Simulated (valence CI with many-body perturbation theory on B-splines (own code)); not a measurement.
**Level structure of Es⁹³⁺**

Method: relativistic CI+MBPT: four valence electrons over a frozen Dirac-Fock core [He], radial functions for each j: 9 s, 9 p, 8 d, 6 f, 3 g, 1 h, with the one-electron correlation potential Σ1 (screened to all orders), the two-electron term Σ2, the three-electron term Σ3, Breit, model QED; selected single and double excitations, second order for the rest, scaled by the run's own slope (own B-spline code, finite nucleus).

No measured spectrum was set against this ion. As an estimate, large intervals hold to a few tenths of a per cent, small ones and those within an open d or f shell to about a per cent.

Levels 1 to 39 of 39, with energies above the lowest level, (2s^2 2p1/2^2) J=0. "Leading %" is the weight of the configuration and term that name the level; weights of strongly mixed levels are sums over their largest components and can fall short, so below about 35 % the name and the second component can differ from the true leading terms, or belong to a minority configuration. In the jj column 3d3/2^4 stands for four electrons in 3d with j = 3/2. Lifetimes count E1, E2, E3, M1 and M2 decay at the calculated energies, and are blank where another channel may lead or the interval is too uncertain; long ones can be off by a factor of two.

```
No.  Configuration  Term  J  E (eV)  Leading %    Second component      g  Lifetime                Leading jj
  1        2s2 2p2    3P  0       0         67     33 % 2s2 2p2 1S                       2s^2 2p1/2^2 (100 %)
  2        2s2 2p2    3P  1    5772        100                      1.443    937 fs  2s^2 2p1/2 2p3/2 (100 %)
  3        2s2 2p2    1D  2    5787         66     34 % 2s2 2p2 3P  1.093   47.4 ps  2s^2 2p1/2 2p3/2 (100 %)
  4         2s 2p3   3P°  2    6273         50     24 % 2s 2p3 5S°  1.436   13.5 ps  2s 2p1/2^2 2p3/2 (100 %)
  5         2s 2p3   1P°  1    6407         32     29 % 2s 2p3 3D°  1.100   3.59 fs  2s 2p1/2^2 2p3/2 (100 %)
  6        2s2 2p2    3P  2   11627         66     34 % 2s2 2p2 1D  1.264    285 fs       2s^2 2p3/2^2 (99 %)
  7        2s2 2p2    1S  0   11725         67     33 % 2s2 2p2 3P           274 fs       2s^2 2p3/2^2 (99 %)
  8         2s 2p3   5S°  2   12013         51     46 % 2s 2p3 3D°  1.519   14.4 fs  2s 2p1/2 2p3/2^2 (100 %)
  9         2s 2p3   3D°  3   12058        100                      1.256   15.3 fs  2s 2p1/2 2p3/2^2 (100 %)
 10         2s 2p3   3P°  0   12174        100                              4.67 fs  2s 2p1/2 2p3/2^2 (100 %)
 11         2s 2p3   3S°  1   12207         54     44 % 2s 2p3 3D°  1.281   2.36 fs  2s 2p1/2 2p3/2^2 (100 %)
 12         2s 2p3   1D°  2   12209         74     21 % 2s 2p3 3D°  1.009   2.39 fs  2s 2p1/2 2p3/2^2 (100 %)
 13         2s 2p3   3P°  1   12217         65     33 % 2s 2p3 1P°  1.237   4.43 fs  2s 2p1/2 2p3/2^2 (100 %)
 14            2p4    3P  2   12738         67         33 % 2p4 1D  1.269   2.44 fs    2p1/2^2 2p3/2^2 (99 %)
 15            2p4    1S  0   12838         66         34 % 2p4 3P          2.34 fs    2p1/2^2 2p3/2^2 (99 %)
 16         2s 2p3   3P°  2   17962         50     21 % 2s 2p3 5S°  1.416   4.78 fs        2s 2p3/2^3 (100 %)
 17         2s 2p3   1P°  1   18096         34     27 % 2s 2p3 3D°  1.114   1.99 fs        2s 2p3/2^3 (100 %)
 18            2p4    3P  1   18555        100                      1.443   1.59 fs     2p1/2 2p3/2^3 (100 %)
 19            2p4    1D  2   18570         67         33 % 2p4 3P  1.089   1.61 fs     2p1/2 2p3/2^3 (100 %)
 20      2s2 2p 3s   3P°  0   21475        100                               898 as     2s^2 2p1/2 3s (100 %)
 21      2s2 2p 3s   3P°  1   21478         67  33 % 2s2 2p 3s 1P°  1.263    777 as     2s^2 2p1/2 3s (100 %)
 22      2s2 2p 3p    3D  1   21615         74   22 % 2s2 2p 3p 1P  0.595   54.1 fs  2s^2 2p1/2 3p1/2 (100 %)
 23      2s2 2p 3p    3P  0   21702         66   33 % 2s2 2p 3p 1S          31.1 fs   2s^2 2p1/2 3p1/2 (99 %)
 24      2s 2p2 3s    5P  1   21947         39   33 % 2s 2p2 3s 3S  1.945    898 as     2s 2p1/2^2 3s (100 %)
 25      2s 2p2 3s    3P  0   22012         67   32 % 2s 2p2 3s 1S           943 as      2s 2p1/2^2 3s (99 %)
 26      2s 2p2 3p   3P°  1   22101         33  19 % 2s 2p2 3p 5D°  1.277    495 as  2s 2p1/2^2 3p1/2 (100 %)
 27      2s 2p2 3p   3P°  0   22105         54  38 % 2s 2p2 3p 5D°          44.2 fs  2s 2p1/2^2 3p1/2 (100 %)
 28      2s2 2p 3p    3D  2   23357         51   33 % 2s2 2p 3p 1D  1.120   19.0 fs  2s^2 2p1/2 3p3/2 (100 %)
 29      2s2 2p 3p    3P  1   23359         50   30 % 2s2 2p 3p 3S  1.489   22.3 fs  2s^2 2p1/2 3p3/2 (100 %)
 30      2s2 2p 3d   3F°  2   23450         75  20 % 2s2 2p 3d 1D°  0.718   1.11 fs  2s^2 2p1/2 3d3/2 (100 %)
 31      2s2 2p 3d   3D°  1   23479         50  33 % 2s2 2p 3d 1P°  0.821    123 as  2s^2 2p1/2 3d3/2 (100 %)
 32      2s 2p2 3p   3P°  2   23824         27  14 % 2s 2p2 3p 5P°  1.429   1.11 fs   2s 2p1/2^2 3p3/2 (83 %)
 33      2s 2p2 3p   3D°  1   23842         29  22 % 2s 2p2 3p 1P°  1.147    752 as  2s 2p1/2^2 3p3/2 (100 %)
 34      2s2 2p 3d   3F°  3   23860         45  33 % 2s2 2p 3d 1F°  1.072    196 as  2s^2 2p1/2 3d5/2 (100 %)
 35      2s2 2p 3d   3P°  2   23865         40  29 % 2s2 2p 3d 3D°  1.307    231 as   2s^2 2p1/2 3d5/2 (83 %)
 36      2s 2p2 3d    3D  1   23926         49   32 % 2s 2p2 3d 5F  0.479   1.17 fs  2s 2p1/2^2 3d3/2 (100 %)
 37      2s 2p2 3d    3D  2   23930         30   16 % 2s 2p2 3d 3F  1.065   1.03 fs  2s 2p1/2^2 3d3/2 (100 %)
 38      2s 2p2 3d    3D  3   24323         40   16 % 2s 2p2 3d 5D  1.299    196 as  2s 2p1/2^2 3d5/2 (100 %)
 39      2s 2p2 3d    3D  2   24345         27   23 % 2s 2p2 3d 3F  1.042    195 as  2s 2p1/2^2 3d5/2 (100 %)
```

The ionisation energy to 2s2 2p 2P°_1/2 of the next ion comes out as 37441 eV (NIST: 37400 ± 400 eV (theoretical)). All 39 levels together are meant to be complete up to 24418 eV.

Run time: the calculation behind this needed 19 s of wall time on one thread of Arm Neoverse V1. The host was shared with other jobs.
